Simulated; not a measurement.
1s eigenvalue (eV) across the periodic table, ions of charge +4 in their NIST ground configurations, period by period with the f blocks last; some elements are not shown. All-electron calculation, scalar-relativistic Kohn-Sham, r2SCAN, spin-polarised, spherical densities, finite nucleus; open shells are filled with parallel spins first (spin-orbit coupling, left out, can overturn this in heavy ions); meta-GGA in the generalised Kohn-Sham scheme; Fermi nuclear charge, rms radius of each element as measured or else 0.836 A^(1/3) + 0.57 fm. Program: a radial shooting solver on a logarithmic mesh with Libxc functionals.

C -361.52  N -484.81  O -625.87  F -784.32  Ne -960.96
Mg -1369.8  Al -1601.7  Si -1852.1  P -2155.0  S -2481.4  Cl -2832.5  Ar -3207.1
K -3605.3  Ca -4027.5  Sc -4473.4  Ti -4943.1  V -5441.6  Cr -5964.4  Mn -6511.7  Fe -7083.5  Co -7680.1  Ni -8302.4  Cu -8949.6  Zn -9621.9  Ga -10319  Ge -11042  As -11803  Se -12591  Br -13408  Kr -14253
Rb -15125  Sr -16025  Zr -17909  Nb -18898  Mo -19915  Tc -20961  Ru -22036  Rh -23140  Pd -24274  Ag -25438  Cd -26631  In -27856  Sn -29110  Sb -30404  Te -31729  I -33088  Xe -34479
Cs -35904  Ba -37361  Lu -63361  Hf -65396  Ta -67480  W -69607  Re -71776  Os -73989  Ir -76246  Pt -78548  Au -80897  Hg -83291  Tl -85734  Pb -88224  Bi -90769  Po -93365  At -96015  Rn -98713
Fr -101470  Ra -104280  Lr -153950  Rf -157850  Db -161840  Sg -165910  Bh -170080  Hs -174340
La -38852  Ce -40377  Pr -41931  Nd -43518  Pm -45140  Sm -46796  Eu -48489  Gd -50217  Tb -51981  Dy -53782  Ho -55622  Er -57498  Tm -59414  Yb -61368
Ac -107150  Th -110070  Pa -113060  U -116090  Np -119200  Pu -122350  Am -125580  Cm -128880  Bk -132250  Cf -135680  Es -139180  Fm -142760  Md -146410  No -150150

Cost: 101 timed runs behind this needed 0.14 to 6.1 s of wall time each (median 0.3 s), on one thread (processor not recorded).
